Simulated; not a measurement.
All-electron atom: U19+ in [Xe] 4f14 5d5 (the NIST ground configuration). All-electron calculation, Dirac Kohn-Sham, PBE, spin-unpolarised, spherical densities, point nucleus; open shells fill j = l - 1/2 first. Program: a radial shooting solver on a logarithmic mesh with Libxc functionals.

Unscreened Slater integrals over Kohn-Sham orbitals (eV). Large and small components are both included. Empty in this configuration: 6s1/2.

integral,value
"F0(5d5/2,5d5/2)",30.339
"F2(5d5/2,5d5/2)",16.207
"F4(5d5/2,5d5/2)",11.184
"F0(5d5/2,5d3/2)",30.684
"F2(5d5/2,5d3/2)",16.370
"G2(5d5/2,5d3/2)",16.319
"G4(5d5/2,5d3/2)",11.262
"F0(5d5/2,5p3/2)",31.674
"F2(5d5/2,5p3/2)",16.850
"G1(5d5/2,5p3/2)",21.250
"G3(5d5/2,5p3/2)",13.543
"F0(5d5/2,5p1/2)",32.840
"G3(5d5/2,5p1/2)",12.647
"F0(5d5/2,6s1/2)",23.764
"G2(5d5/2,6s1/2)",4.2091
"F0(5d3/2,5d3/2)",31.048
"F2(5d3/2,5d3/2)",16.570
"F0(5d3/2,5p3/2)",32.087
"F2(5d3/2,5p3/2)",17.141
"G1(5d3/2,5p3/2)",21.737
"G3(5d3/2,5p3/2)",13.869
"F0(5d3/2,5p1/2)",33.325
"G1(5d3/2,5p1/2)",20.889
"F0(5d3/2,6s1/2)",23.901
"G2(5d3/2,6s1/2)",3.8956
"F0(5p3/2,5p3/2)",33.277
"F2(5p3/2,5p3/2)",18.005
"F0(5p3/2,5p1/2)",34.710
"G2(5p3/2,5p1/2)",17.785
"F0(5p3/2,6s1/2)",24.294
"G1(5p3/2,6s1/2)",2.7656
"F0(5p1/2,5p1/2)",36.471
"F0(5p1/2,6s1/2)",24.776
"G1(5p1/2,6s1/2)",2.3477
"F0(6s1/2,6s1/2)",20.832

Timing: the run behind this took 0.17 s of wall time on one thread (processor not recorded).
